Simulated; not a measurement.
The numbers below are computed, except where a source is named.
Q: The mean radii <r> (bohr) of the occupied orbitals of an atom or ion are listed with their occupations. Level of theory: Dirac Kohn-Sham, PBEsol, spin-unpolarised, spherical densities, finite nucleus; Fermi nuclear charge, rms radius of each element as measured or else 0.836 A^(1/3) + 0.57 fm (a radial shooting solver on a logarithmic mesh with Libxc functionals).

orbital  occ.      <r>
1s1/2       2  0.01481
2s1/2       2  0.06150
2p1/2       2  0.05012
2p3/2       4  0.05967
3s1/2       2   0.1599
3p1/2       2   0.1506
3p3/2       4   0.1679
3d3/2       4   0.1453
3d5/2       6   0.1505
4s1/2       2   0.3502
4p1/2       2   0.3496
4p3/2       4   0.3851
4d3/2       4   0.3851
4d5/2       6   0.3961
4f5/2       6   0.3944
4f7/2       8   0.4001
5s1/2       2   0.7504
5p1/2       2   0.7886
5p3/2       4   0.8710
5d3/2       4    1.012
5d5/2       6    1.043
6s1/2       2    1.702
6p1/2       2    1.911
6p3/2       1    2.117
6d3/2       1    2.867

Name the element and its charge. Open shells, if any, fill j = l - 1/2 first.

A: Z = 87, francium, charge +3: Fr3+ in [Hg] 6p3 6d1. The 1s radius gives Z: for a bare nucleus <r> = (2 gamma + 1)/(2Z) with gamma = sqrt(1 - (Z/c)^2), 0.01463 bohr for Z = 87, and screening makes it slightly larger (0.01481 here). The occupations add up to 84, and the charge is Z minus that.

The calculation behind this took 0.2 s of wall time on one thread (processor not recorded).
